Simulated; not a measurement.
The numbers below are computed, except where a source is named.
Lr23+, 80 electrons, occupied as [Xe] 4f14 5d10 5f1 6s1. Code: a radial shooting solver on a logarithmic mesh with Libxc functionals. Model: Dirac Kohn-Sham, relativistic LDA (MacDonald-Vosko exchange, VWN5 correlation), spin-unpolarised, spherical densities, finite nucleus; open shells fill j = l - 1/2 first; Fermi nuclear charge, rms radius 5.95 fm (estimated from 0.836 A^(1/3) + 0.57 fm).

Normalised radial functions P(r) = r R(r) (large component), r in bohr:

r	5s1/2	5d5/2	5f5/2
0.0007413	0.1936	0.0000	0.0000
0.000973	0.2251	0.0000	0.0000
0.001287	0.2596	0.0001	0.0000
0.00169	0.2935	0.0001	0.0000
0.002218	0.3249	0.0003	0.0000
0.002935	0.3497	0.0006	0.0000
0.003852	0.3597	0.0014	0.0000
0.005097	0.3453	0.0029	0.0000
0.00669	0.2959	0.0061	0.0001
0.008852	0.1965	0.0128	0.0003
0.01162	0.0463	0.0258	0.0008
0.01537	-0.1549	0.0514	0.0021
0.02018	-0.3604	0.0964	0.0052
0.02649	-0.5049	0.1720	0.0126
0.03505	-0.4861	0.2907	0.0302
0.046	-0.2249	0.4406	0.0669
0.06086	0.2531	0.5880	0.1417
0.07989	0.6691	0.6301	0.2691
0.1057	0.6376	0.4371	0.4631
0.1387	-0.0182	-0.0355	0.6751
0.1836	-0.8572	-0.6308	0.8002
0.241	-0.9172	-0.8774	0.6645
0.3163	0.1042	-0.4282	0.1742
0.4185	1.3712	0.5840	-0.5809
0.5493	1.6645	1.3699	-1.1970
0.7268	1.0168	1.3710	-1.3286
0.954	0.3431	0.7920	-0.9470
1.262	0.0549	0.2491	-0.4092
1.657	0.0039	0.0401	-0.0998
2.192	0.0001	0.0024	-0.0105
2.877	0.0000	0.0000	-0.0004

5s1/2: eigenvalue -1030.7 eV, 4 radial nodes at r = 0.0125, 0.0530, 0.138, 0.310 bohr, <r> = 0.526 bohr, 90 % of the charge inside 0.738 bohr. 5d5/2: eigenvalue -667.81 eV, 2 radial nodes at r = 0.136, 0.359 bohr, <r> = 0.656 bohr, 90 % of the charge inside 0.934 bohr. 5f5/2: eigenvalue -511.47 eV, 1 radial node at r = 0.339 bohr, <r> = 0.717 bohr, 90 % of the charge inside 1.04 bohr.

Run time: the run behind this took 0.16 s (wall time) on one thread (processor not recorded).
